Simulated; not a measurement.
A set of 12 reactions (group exchange), with CCSD(T)/CBS values in kJ/mol:

```
                                                                  reaction      ΔE
                     `FB[SiH2][SiH3]` + `FBF` → `FB(F)[SiH3]` + `FB[SiH3]`    34.1
              `C[SiH2][AlH][SnH3]` + `BC` → `C[BH][AlH][SiH2]C` + `[SnH4]`    83.7
                 `C[Si](O)(F)Cl` + `C=CCC#N` → `C[Si](O)(Cl)C#N` + `C=CCF`   192.2
              `FCC(F)=C(F)F` + `[AlH2][I]` → `F[CH2][AlH][I]` + `FC=C(F)F`     2.5
       `[NH2][SnH]([OH])[F]` + `F[SiH3]` → `[NH2][SnH]([OH])[SiH2]F` + H–F    56.2
               `C[O][AlH][CH2]F` + `O=COCI` → `F[CH2][AlH][I]` + `COCOC=O`   -19.1
     `[CH3][GeH2]/[N]=C\O` + `C[SiH2]C` → `C[SiH2][GeH2][CH3]` + `C/N=C/O`    52.8
`[SiH3][O][InH][Br]` + `C[O][AlH2]` → `[AlH2][O]C[SiH3]` + `[OH][InH][Br]`   125.9
             `C=[C](S)[AlH][OH]` + `FC#CS` → `[OH][AlH][C]#CS` + `C=C(F)S`  -125.4
                   `C[SiH](O)[GaH2]` + SiH₄ → `O[SiH]([SiH3])[GaH2]` + CH₄    -7.1
                   `O[SiH]([AlH2])CF` + `C=O` → `O=C[SiH](O)CF` + `[AlH3]`    -4.5
                           `C=CB(C)[SiH3]` + `BBr` → `C=CBBr` + `CB[SiH3]`    -8.0
```

Calculated with an electronic-structure code (gas phase, PBE0-D4/def2-TZVP geometries, no zero-point term in ΔE). CBS: MP2 limit from def2 TZ/QZ plus the TZ coupled-cluster correction, frozen cores. This one scheme is used for every species. Double bonds are as drawn, so ΔE can hold a change between cis and trans. DFT in def2-TZVPP. def2 core potentials past Kr. For Br, Ga, Ge, I, In, Sn outer-core shells are correlated without core-valence functions, which leaves a few kJ/mol of doubt a bond. Scalar relativity is left out up to krypton. Each species was taken in one conformer, which may not be the lowest.

(1) Give the mean, mean absolute and largest difference (level minus CCSD(T)/CBS, kJ/mol) for: r2SCAN-D4, PBE0-D4, ωB97X-V, ωB97M-V, B2PLYP, PBE, r2SCAN, PBE0, SCS-MP2/def2-TZVPP, CCSD/def2-TZVPP, CCSD(T)/def2-TZVPP, HF/def2-QZVPP, SCS-MP2/def2-QZVPP, CCSD/CBS(def2). (Best estimate.)

The largest T1 diagnostic in the set is 0.015, for `C=O` (customary mark 0.02).

CCSD(T)/CBS is a level of theory with its own doubt, and the functionals carry their triple-zeta basis error, so these figures describe this set and don't rank the functionals.

Results:

(1) The program gave:
| level | mean | mean absolute | largest |
| --- | --- | --- | --- |
| r2SCAN-D4 | -2.4 | 4.0 | -7.6 |
| PBE0-D4 | -3.9 | 7.7 | -12.0 |
| ωB97X-V | -1.8 | 4.8 | -9.5 |
| ωB97M-V | -1.7 | 4.2 | -8.7 |
| B2PLYP | -0.1 | 2.9 | 9.8 |
| PBE | -5.7 | 8.8 | -19.9 |
| r2SCAN | -2.4 | 4.2 | -7.4 |
| PBE0 | -4.2 | 7.3 | -13.5 |
| SCS-MP2/def2-TZVPP | 2.1 | 4.3 | 9.4 |
| CCSD/def2-TZVPP | -0.3 | 2.7 | -6.9 |
| CCSD(T)/def2-TZVPP | -0.5 | 1.8 | -7.5 |
| HF/def2-QZVPP | 2.2 | 11.2 | 31.4 |
| SCS-MP2/def2-QZVPP | 2.7 | 4.1 | 10.1 |
| CCSD/CBS(def2) | 0.2 | 1.4 | 3.1 |

Wall times of runs on species here (2 to 15 atoms): PBE0-D4/def2-TZVPP single point (47 runs), 0.15 to 6.5 s each on 2 to 4 threads, plus one NVIDIA H100 GPU for one of the runs; B97M-V/def2-TZVPP single point (36 runs), 0.45 to 20 s each on 2 to 4 threads; wB97X-V/def2-TZVPP single point (47 runs), 0.4 to 18 s each on 2 to 4 threads, plus one NVIDIA H100 GPU for one of the runs; wB97M-V/def2-TZVPP single point (47 runs), 0.55 to 26 s each on 2 to 4 threads, plus one NVIDIA H100 GPU for one of the runs; PBE0-D4/def2-TZVP relaxation (47 runs), 0.76 s to 2.1 min each on 2 to 4 threads, plus one NVIDIA H100 GPU for 2 of the runs; PBE0-D4/def2-TZVP vibrational analysis (36 runs), 1.2 s to 4.6 min each on 2 to 4 threads. They ran on various AMD EPYC, Arm Neoverse and Intel Xeon processors (where recorded). Some hosts and some GPUs were shared, and the program was a development build.
